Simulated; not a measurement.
Reactions of ClFH4OSiSn, SMILES `[OH][SnH]([Cl])[SiH2]F`.

Program: an electronic-structure code. Geometries: PBE0-D4/def2-TZVP. ΔE: electronic, gas phase. CCSD(T)/CBS adds triple-zeta CCSD(T) − MP2 to the extrapolated MP2 energy (def2 sets, frozen cores). This one scheme is used for every species. Functionals use def2-TZVPP. Elements past krypton have def2 core potentials. For Sn outer-core shells are correlated without core-valence functions, which leaves a few kJ/mol of doubt a bond. Each species was taken in one conformer, which may not be the lowest.

```tsv
reaction	CCSD(T)/CBS(def2) (kJ/mol)
`[OH][SnH]([Cl])[SiH2]F` + `OCO` → `OCO[SiH2]F` + `[OH][SnH2][Cl]`	-88
`[OH][SnH]([Cl])[SiH2]F` + NH₃ → `[NH2][SnH]([OH])[SiH2]F` + HCl	100
`[OH][SnH]([Cl])[SiH2]F` + `[SiH3]S` → `F[SiH2]S[SiH3]` + `[OH][SnH2][Cl]`	-53
`[OH][SnH]([Cl])[SiH2]F` + `CN[SiH](O)O` → `CN([SiH2]F)[SiH](O)O` + `[OH][SnH2][Cl]`	-57
`[OH][SnH]([Cl])[SiH2]F` + CH₃OH → `C[O][SnH]([OH])[Cl]` + `F[SiH3]`	?
`[OH][SnH]([Cl])[SiH2]F` + HCl → `[OH][SnH]([Cl])[Cl]` + `F[SiH3]`	?
`[OH][SnH]([Cl])[SiH2]F` + NH₃ → `[NH2][SnH]([OH])[Cl]` + `F[SiH3]`	9
```

**Question.** Fill in the missing values. (An estimate is asked.)

**Answer.** Computed: `[OH][SnH]([Cl])[SiH2]F` + CH₃OH → `C[O][SnH]([OH])[Cl]` + `F[SiH3]`: -12.8 kJ/mol; `[OH][SnH]([Cl])[SiH2]F` + HCl → `[OH][SnH]([Cl])[Cl]` + `F[SiH3]`: -75.4 kJ/mol.

Largest T1 diagnostic: 0.013, for `[NH2][SnH]([OH])[SiH2]F`.

Wall-clock times of runs on species here (2 to 15 atoms): PBE0-D4/def2-TZVPP single point (16 runs), 0.2 to 15 s each on 2 to 4 threads, plus one NVIDIA H100 GPU for one of the runs; PBE0-D4/def2-TZVP relaxation (16 runs), 0.65 s to 2 min each on 2 to 4 threads, plus one NVIDIA H100 GPU for 3 of the runs. They ran on various AMD EPYC and Arm Neoverse processors (where recorded). Some hosts and some GPUs were shared with other jobs. The program was a development build.
